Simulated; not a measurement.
The multiplicity was assumed; other spin states weren't computed. def2 core potentials replace the inner electrons of Hf.

Species: Hf@Si16 (charge 0, multiplicity 1).

All values below come from PBE-D3(BJ)/def2-SVP. No frequencies were computed at this level.

Input:
```yaml
crystal:
  periodic: [false, false, false]
  atoms:
    - { symbol: Hf, position_ang: [0.021, -0.0255, 0.003] }
    - { symbol: Si, position_ang: [-2.3269, 0.7269, 1.3393] }
    - { symbol: Si, position_ang: [0.8673, 2.5124, -0.7961] }
    - { symbol: Si, position_ang: [0.8776, -1.0495, -2.4358] }
    - { symbol: Si, position_ang: [-1.5233, -1.4166, -1.8629] }
    - { symbol: Si, position_ang: [-1.3137, 2.4546, -0.1036] }
    - { symbol: Si, position_ang: [2.2187, 0.5942, -1.5806] }
    - { symbol: Si, position_ang: [-2.4772, 0.5452, -1.1112] }
    - { symbol: Si, position_ang: [-2.1082, -1.7006, 0.6337] }
    - { symbol: Si, position_ang: [0.1844, -2.2844, 1.5856] }
    - { symbol: Si, position_ang: [-0.4477, 1.1511, -2.4831] }
    - { symbol: Si, position_ang: [2.3819, -1.4421, -0.0478] }
    - { symbol: Si, position_ang: [0.2092, -2.6722, -0.7013] }
    - { symbol: Si, position_ang: [0.1546, 1.9978, 1.9343] }
    - { symbol: Si, position_ang: [2.3334, 1.2773, 0.7778] }
    - { symbol: Si, position_ang: [1.677, -0.4039, 2.1838] }
    - { symbol: Si, position_ang: [-0.7281, -0.2646, 2.6648] }
basis:
  gaussian: { orbitals: def2-svp }
hamiltonian:
  xc: pbe
  dispersion: d3bj
relax:
  max_steps: 150
  f_tol: 0.02
scf:
  lower_state_search: light
```

Output:

```
Functional definition: PBE
3450 factors; their error is unknown
mean field evaluation 1: about -127212.2623 eV, gradient 1.3e2 eV
mean field evaluation 2: about -126881.0412 eV, gradient 3.1e2 eV
mean field evaluation 4: about -127223.4269 eV, gradient 9.5e1 eV
mean field evaluation 8: about -127250.5402 eV, gradient 1.7e0 eV
mean field evaluation 16: about -127250.0778 eV, gradient 8.1e-2 eV
mean field -127250.07784772 eV, -4676.3541077032 hartree, gradient 6.0e-5 eV, S^2 0.000000; 0 other end points of the search recorded, 0 dependent functions left out
reference -127250.07790035 eV, -4676.3541096373 hartree; 118, 118 occupied and 202, 202 virtual orbitals, 3450 factors
relax step   1: F+E_penalty+E_count = -127252.41821176 eV  Δ(F+E_penalty+E_count) = +0.000e0 eV  max|allowed force component| = 1.190e0 eV/Å  Δτ_max = 0.0000 Å  (45 SCF iters, accepted)
these checks for a lower state are left out or cut short: starts, cluster_reference, orbital_swaps, neighbouring_geometries, increment
3450 factors; their error is unknown
mean field evaluation 32: about -127250.8902 eV, gradient 4.0e0 eV
mean field -127250.64264221 eV, -4676.3748635179 hartree, gradient 2.6e-5 eV, S^2 0.000000; 0 other end points of the search recorded, 0 dependent functions left out
reference -127250.64269498 eV, -4676.3748654568 hartree; 118, 118 occupied and 202, 202 virtual orbitals, 3450 factors
relax step   2: F+E_penalty+E_count = -127252.94692240 eV  Δ(F+E_penalty+E_count) = -5.287e-1 eV  max|allowed force component| = 1.063e0 eV/Å  Δτ_max = 0.0998 Å  (43 SCF iters, accepted)
these checks for a lower state are left out or cut short: starts, cluster_reference, orbital_swaps, neighbouring_geometries, increment
3450 factors; their error is unknown
mean field -127250.67610966 eV, -4676.3760934240 hartree, gradient 2.0e-5 eV, S^2 0.000000; 0 other end points of the search recorded, 0 dependent functions left out
reference -127250.67616354 eV, -4676.3760954040 hartree; 118, 118 occupied and 202, 202 virtual orbitals, 3450 factors
relax step   3: F+E_penalty+E_count = -127252.92968698 eV  Δ(F+E_penalty+E_count) = +1.724e-2 eV  max|allowed force component| = 5.046e-1 eV/Å  Δτ_max = 0.2000 Å  (43 SCF iters, rejected (line search))
these checks for a lower state are left out or cut short: starts, cluster_reference, orbital_swaps, neighbouring_geometries, increment
3450 factors; their error is unknown
mean field -127250.76581427 eV, -4676.3793900075 hartree, gradient 2.1e-5 eV, S^2 0.000000; 0 other end points of the search recorded, 0 dependent functions left out
reference -127250.76586735 eV, -4676.3793919581 hartree; 118, 118 occupied and 202, 202 virtual orbitals, 3450 factors
relax step   4: F+E_penalty+E_count = -127253.05001706 eV  Δ(F+E_penalty+E_count) = -1.031e-1 eV  max|allowed force component| = 5.733e-2 eV/Å  Δτ_max = 0.0582 Å  (44 SCF iters, accepted)
these checks for a lower state are left out or cut short: starts, cluster_reference, orbital_swaps, neighbouring_geometries, increment
3450 factors; their error is unknown
mean field -127250.77625713 eV, -4676.3797737754 hartree, gradient 9.9e-6 eV, S^2 0.000000; 0 other end points of the search recorded, 0 dependent functions left out
reference -127250.77631031 eV, -4676.3797757297 hartree; 118, 118 occupied and 202, 202 virtual orbitals, 3450 factors
relax step   5: F+E_penalty+E_count = -127253.05877658 eV  Δ(F+E_penalty+E_count) = -8.760e-3 eV  max|allowed force component| = 3.580e-2 eV/Å  Δτ_max = 0.1000 Å  (45 SCF iters, accepted)
these checks for a lower state are left out or cut short: starts, cluster_reference, orbital_swaps, neighbouring_geometries, increment
3450 factors; their error is unknown
mean field evaluation 64: about -127251.2100 eV, gradient 1.5e0 eV
mean field -127250.78435826 eV, -4676.3800714864 hartree, gradient 2.3e-5 eV, S^2 0.000000; 0 other end points of the search recorded, 0 dependent functions left out
reference -127250.78441149 eV, -4676.3800734428 hartree; 118, 118 occupied and 202, 202 virtual orbitals, 3450 factors
relax step   6: F+E_penalty+E_count = -127253.06289251 eV  Δ(F+E_penalty+E_count) = -4.116e-3 eV  max|allowed force component| = 1.941e-1 eV/Å  Δτ_max = 0.1481 Å  (45 SCF iters, accepted)
these checks for a lower state are left out or cut short: starts, cluster_reference, orbital_swaps, neighbouring_geometries, increment
3450 factors; their error is unknown
mean field -127250.81746741 eV, -4676.3812882252 hartree, gradient 1.5e-5 eV, S^2 0.000000; 0 other end points of the search recorded, 0 dependent functions left out
reference -127250.81752046 eV, -4676.3812901748 hartree; 118, 118 occupied and 202, 202 virtual orbitals, 3450 factors
relax step   7: F+E_penalty+E_count = -127253.09876769 eV  Δ(F+E_penalty+E_count) = -3.588e-2 eV  max|allowed force component| = 1.204e-1 eV/Å  Δτ_max = 0.2000 Å  (44 SCF iters, accepted)
these checks for a lower state are left out or cut short: starts, cluster_reference, orbital_swaps, neighbouring_geometries, increment
3450 factors; their error is unknown
mean field -127250.83842881 eV, -4676.3820585424 hartree, gradient 1.5e-5 eV, S^2 0.000000; 0 other end points of the search recorded, 0 dependent functions left out
reference -127250.83848187 eV, -4676.3820604924 hartree; 118, 118 occupied and 202, 202 virtual orbitals, 3450 factors
relax step   8: F+E_penalty+E_count = -127253.11923131 eV  Δ(F+E_penalty+E_count) = -2.046e-2 eV  max|allowed force component| = 4.714e-2 eV/Å  Δτ_max = 0.1103 Å  (44 SCF iters, accepted)
these checks for a lower state are left out or cut short: starts, cluster_reference, orbital_swaps, neighbouring_geometries, increment
3450 factors; their error is unknown
mean field -127250.84131766 eV, -4676.3821647058 hartree, gradient 1.7e-5 eV, S^2 0.000000; 0 other end points of the search recorded, 0 dependent functions left out
reference -127250.84137070 eV, -4676.3821666551 hartree; 118, 118 occupied and 202, 202 virtual orbitals, 3450 factors
relax step   9: F+E_penalty+E_count = -127253.12235696 eV  Δ(F+E_penalty+E_count) = -3.126e-3 eV  max|allowed force component| = 2.704e-2 eV/Å  Δτ_max = 0.0361 Å  (40 SCF iters, accepted)
these checks for a lower state are left out or cut short: starts, cluster_reference, orbital_swaps, neighbouring_geometries, increment
3450 factors; their error is unknown
mean field evaluation 96: about -127250.8415 eV, gradient 2.9e-1 eV
mean field -127250.84162571 eV, -4676.3821760264 hartree, gradient 1.3e-5 eV, S^2 0.000000; 0 other end points of the search recorded, 0 dependent functions left out
reference -127250.84167875 eV, -4676.3821779758 hartree; 118, 118 occupied and 202, 202 virtual orbitals, 3450 factors
relax step  10: F+E_penalty+E_count = -127253.12253026 eV  Δ(F+E_penalty+E_count) = -1.733e-4 eV  max|allowed force component| = 3.864e-3 eV/Å  Δτ_max = 0.0073 Å  (41 SCF iters, accepted)
3450 factors; their error is unknown
mean field evaluation 128: about -127250.8416 eV, gradient 6.4e-5 eV
mean field -127250.84162571 eV, -4676.3821760264 hartree, gradient 1.3e-5 eV, S^2 0.000000; 1 other end points of the search recorded, 0 dependent functions left out
reference -127250.84167875 eV, -4676.3821779758 hartree; 118, 118 occupied and 202, 202 virtual orbitals, 3450 factors
Total energy: -127253.12258330 eV, -4676.4659996720 hartree
Atom 0 at    -0.029892     0.018191     0.000570 Å, force    -0.000756     0.001091     0.001988 eV/Å
Atom 1 at    -2.664553     0.440337     1.061567 Å, force     0.000657    -0.003547     0.000568 eV/Å
Atom 2 at     0.753416     2.560363    -0.753983 Å, force     0.000060     0.000087     0.000199 eV/Å
Atom 3 at     0.848616    -1.295900    -2.480324 Å, force     0.000193    -0.001473     0.003246 eV/Å
Atom 4 at    -1.610176    -1.305623    -1.841766 Å, force    -0.002890     0.000304     0.000793 eV/Å
Atom 5 at    -1.435831     2.488047     0.405374 Å, force     0.001036     0.001679     0.001343 eV/Å
Atom 6 at     2.164302     0.642210    -1.710811 Å, force    -0.000711    -0.000210     0.000831 eV/Å
Atom 7 at    -2.376427     0.996771    -1.333406 Å, force     0.000746    -0.001672    -0.003864 eV/Å
Atom 8 at    -1.916171    -1.890160     0.663221 Å, force    -0.000009     0.000203    -0.000023 eV/Å
Atom 9 at     0.329710    -2.294618     1.782554 Å, force     0.000763     0.000233    -0.003517 eV/Å
Atom 10 at    -0.229054     1.003105    -2.574259 Å, force     0.000451     0.001101    -0.001430 eV/Å
Atom 11 at     2.279530    -1.382579    -0.046851 Å, force     0.002277    -0.000150    -0.000447 eV/Å
Atom 12 at     0.124324    -2.759360    -0.631087 Å, force     0.000535     0.003624     0.000719 eV/Å
Atom 13 at     0.423361     1.927844     1.946824 Å, force     0.000084     0.000383     0.000193 eV/Å
Atom 14 at     2.515326     1.355960     0.623521 Å, force    -0.000568    -0.002663    -0.001108 eV/Å
Atom 15 at     1.682125    -0.288678     2.260730 Å, force    -0.001228    -0.000078    -0.001187 eV/Å
Atom 16 at    -0.858605    -0.215811     2.628026 Å, force    -0.000641     0.001087     0.001696 eV/Å
Dipole moment:     0.015070    -0.009281    -0.000218 e Å
```

Cost: around 22 core-minutes (rough).
